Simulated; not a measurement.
All-electron atom: Ac2+ in [Rn] 7s0.5 7p0.5 (fractional occupations, a model configuration).

Calculated with a radial shooting solver on a logarithmic mesh with Libxc functionals: scalar-relativistic Kohn-Sham, PBE, spin-polarised, spherical densities, finite nucleus; open shells are filled with parallel spins first (spin-orbit coupling, left out, can overturn this in heavy ions); Fermi nuclear charge, rms radius 5.6697 fm.

Energy parts (hartree):
| part | energy |
|---|---|
| total | -25690.7711 |
| kinetic | 29789.8347 |
| electron-nucleus | -64623.4740 |
| Hartree | 9587.0865 |
| exchange-correlation | -444.2182 |

Orbitals (lengths in bohr, moments of r in powers of bohr; <r^-3> diverges for s and p1/2; r(max) is where P^2 peaks):
| orbital | occ. | eigenvalue (hartree) | r(max) | <r^-3> |
|---|---|---|---|---|
| 1s up | 1 | -3932.341 | 0.008618 | - |
| 1s down | 1 | -3932.340 | 0.008618 | - |
| 2s up | 1 | -726.4796 | 0.05080 | - |
| 2s down | 1 | -726.4794 | 0.05080 | - |
| 2p up | 3 | -610.5375 | 0.04303 | 41300 |
| 2p down | 3 | -610.5374 | 0.04303 | 41300 |
| 3s up | 1 | -181.5835 | 0.1435 | - |
| 3s down | 1 | -181.5834 | 0.1435 | - |
| 3p up | 3 | -149.0936 | 0.1455 | 9889 |
| 3p down | 3 | -149.0934 | 0.1455 | 9889 |
| 3d up | 5 | -119.3651 | 0.1188 | 1131 |
| 3d down | 5 | -119.3650 | 0.1188 | 1131 |
| 4s up | 1 | -45.52712 | 0.3204 | - |
| 4s down | 1 | -45.52686 | 0.3204 | - |
| 4p up | 3 | -34.89413 | 0.3409 | 2550 |
| 4p down | 3 | -34.89384 | 0.3409 | 2550 |
| 4d up | 5 | -23.67276 | 0.3445 | 263.8 |
| 4d down | 5 | -23.67244 | 0.3445 | 263.8 |
| 4f up | 7 | -11.60061 | 0.3020 | 57.68 |
| 4f down | 7 | -11.60028 | 0.3020 | 57.68 |
| 5s up | 1 | -10.18983 | 0.6741 | - |
| 5s down | 1 | -10.18921 | 0.6741 | - |
| 5p up | 3 | -6.98102 | 0.7485 | 570.9 |
| 5p down | 3 | -6.98031 | 0.7485 | 571.0 |
| 5d up | 5 | -3.48866 | 0.8566 | 46.56 |
| 5d down | 5 | -3.48750 | 0.8566 | 46.58 |
| 6s up | 1 | -2.02723 | 1.461 | - |
| 6s down | 1 | -2.02393 | 1.461 | - |
| 6p up | 3 | -1.26680 | 1.741 | 91.63 |
| 6p down | 3 | -1.26101 | 1.739 | 92.39 |
| 7s up | 0.5 | -0.56210 | 3.406 | - |
| 6d up | 0 | -0.54936 | 2.449 | 4.395 |
| 7s down | 0 | -0.53576 | 3.374 | - |
| 6d down | 0 | -0.53283 | 2.418 | 4.629 |
| 7p up | 0.5 | -0.39827 | 4.262 | 15.68 |

The highest occupied level is 7p up at -10.837 eV. The configuration is held as typed, so some empty levels lie below it. The density falls to 0.001 e/bohr^3 at r = 4.66 bohr. Summed over all electrons, <r^2> = 71.85 bohr^2, which gives a Langevin (diamagnetic) susceptibility term of -56.9 x 10^-6 cm^3/mol. The electron density at the nucleus is 5.31e+06 e/bohr^3 (large components only).

Cost: the calculation behind this took 0.42 s (wall time) on one thread (processor not recorded).
